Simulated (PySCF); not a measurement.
TiF4, SMILES [F][Ti]([F])([F])[F], multiplicity 1. Atoms are numbered in the order given.

```xyz
5

Ti     0.0000     0.0000     0.0000
F     -1.0015     1.0015    -1.0015
F      1.0015     1.0015     1.0015
F      1.0015    -1.0015    -1.0015
F     -1.0015    -1.0015     1.0015
```
Charge 0, spin multiplicity 1.

Geometry: B3LYP-D3(BJ)/def2-SVP. The spin state was assumed, not searched. The isomer is the one that the SMILES or the coordinates give; other isomers of the formula were not compared.

Level of theory: r2SCAN/def2-TZVP (PySCF).

Atomic charges (e):

```tsv
atom	meta-Löwdin	IAO	Mulliken
Ti1	1.62	1.65	1.62
F2	-0.41	-0.41	-0.41
F3	-0.41	-0.41	-0.41
F4	-0.41	-0.41	-0.41
F5	-0.41	-0.41	-0.41
```
